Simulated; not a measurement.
`CCB(Cl)Cl` → `ClBCl` + `C=C` at 400 K and 1 bar (β-hydride elimination).

Computed with an electronic-structure code on PBE0-D4/def2-TZVP structures; ΔE is electronic, products minus reactants. CBS: def2 TZ/QZ extrapolation, frozen cores. Each species was taken in one conformer, which may not be the lowest.

```tsv
species	CCSD(T)/CBS energy (Eh)	H − E (kJ/mol)	S (J/(mol·K))
`CCB(Cl)Cl`	-1023.55650	219.0	376.2
`ClBCl`	-945.02147	56.2	283.5
`C=C`	-78.47590	149.4	232.7
```

H − E and S are ideal-gas, rigid-rotor, harmonic terms from PBE0-D4/def2-TZVP, for one conformer and one mirror image of each species. 1 Eh = 2625.50 kJ/mol, R = 8.31446 J/(mol·K).

Question: By hand: ΔE, ΔH, ΔS and ΔG.

Answer: ΔE = (-945.02147) + (-78.47590) − (-1023.55650) = 0.05913 Eh = 155.2 kJ/mol. Δ(H − E) = 56.2 + 149.4 − 219.0 = -13.4, so ΔH = 141.8 kJ/mol. ΔS = 283.5 + 232.7 − 376.2 = 140.0 J/(mol·K). ΔG = 141.8 − 400 × (140.0)/1000 = 85.8 kJ/mol.

Question: By hand: the equilibrium constant, and the temperature at which ΔG would vanish if ΔH and ΔS stayed fixed.

Answer: log₁₀ K = −ΔG/(RT ln 10) = -11.2. ΔG = 0 at ΔH/ΔS = 1013 K.

The number of gas molecules changes by +1, which sets the sign of ΔS. A doubt of 5 kJ/mol in ΔE shifts log₁₀ K by 0.7 here. Other conformers and mirror images would add mixing entropy, several J/(mol·K) or more a flexible species. Modes under 60 cm⁻¹, often nearly free rotors, make the harmonic entropy too high. These are equilibria of isolated gas molecules and say nothing of rates. Largest T1 diagnostic: 0.012 (customary marks: 0.02 for closed shells, 0.045 for open ones).

Wall times of runs on species here (4 to 10 atoms): PBE0-D4/def2-TZVP relaxation (3 runs), 2.9 to 32 s each; PBE0-D4/def2-TZVP vibrational analysis (3 runs), 12 s to 2.4 min each. They ran on 2 to 4 threads of AMD EPYC 7R13 or Arm Neoverse V1. The hosts were shared, so the times are rough. The program was a development build.
